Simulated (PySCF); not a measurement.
# Substituent effects on chemical shifts

Parent skeleton `[CH3:1][N+:2]1([CH3:3])[CH2:4][CH2:5][CH2:6][GaH2-:7]1`; one hydrogen on atom 4 is replaced by X. Hydrogens on one atom are averaged.

[PySCF: coordinates at the PBE0-D3(BJ)/def2-SVP level; shielding tensors at PBE0/pcSseg-1 (GIAO); in vacuum; no relativistic terms; single conformer; averaged over atoms made equivalent by symmetry, fast rotation or ring inversion]

Shifts are taken against calculated references (same method and geometry level): TMS for ¹³C (σ = 184.41 ppm), ¹H (σ = 31.27 ppm); ¹⁵N (σ = 265.67 ppm) vs NH3; GaH4- for ⁷¹Ga (σ = 1710.18 ppm).

Parent (X = H): C1 48.0, N2 50.7, C3 48.0, C4 64.8, C5 28.2, C6 7.1, Ga7 310.4, H(C1) 2.29, H(C3) 2.29 ppm. Effects are Δδ = δ(X) − δ(H), positive for deshielding.

Known members:
| X | C1 | N2 | C3 | C4 | C5 | C6 | Ga7 | H(C1) | H(C3) |
| --- | --- | --- | --- | --- | --- | --- | --- | --- | --- |
| B(OH)2 | +0.6 | -2.1 | -7.4 | -6.4 | +4.0 | -1.1 | +8.3 | +0.43 | +0.19 |
| OGeH3 | -5.5 | +18.6 | -1.7 | +32.8 | +5.9 | -5.4 | -10.3 | +0.18 | -0.12 |
| allyl | -8.6 | +0.0 | -1.1 | +4.2 | +3.2 | -3.1 | +19.6 | -0.23 | +0.12 |

Four more derivatives gave (Δδ, ppm):
```
compound    C1     N2    C3     C4    C5    C6    Ga7  H(C1)  H(C3)
       1  -5.2  +17.1  -2.0  +32.1  +5.1  -5.4   -7.9  +0.17  -0.12
       2  +2.3   +5.2  -0.4  +12.4  +0.3  +1.7   -6.5  +0.00  +0.14
       3  -9.5   +2.5  -1.3   +4.0  +5.9  -3.4  +15.8  -0.25  +0.06
       4  -5.2  +14.4  -1.5  +35.0  +0.0  -5.1   -4.8  +0.16  -0.09
```

Task: Their substituents are BMe2, CH2SiH3, OC2H5, OSiH3. Which is which?

Result: 1: X = OSiH3 (C[N+]1(C)[GaH2-][CH2]C[C@@H]1O[SiH3]); 2: X = BMe2 (CB(C)[C@H]1C[CH2][GaH2-][N+]1(C)C); 3: X = CH2SiH3 (C[N+]1(C)[GaH2-][CH2]C[C@H]1C[SiH3]); 4: X = OC2H5 (CCO[C@@H]1C[CH2][GaH2-][N+]1(C)C).

Experimental scales use liquid or dissolved standards, which lie at an offset from isolated NH3 (liquid NH3: subtract about 20 ppm).

Run times: 8 timed runs behind this (PBE0/pcSseg-1 NMR shielding; inputs of 21 to 29 atoms) needed 2.1 to 4.8 min of wall time each (median 3.1 min), on one thread of various Arm Neoverse and Intel Xeon processors (where recorded). Some hosts were shared with other jobs.
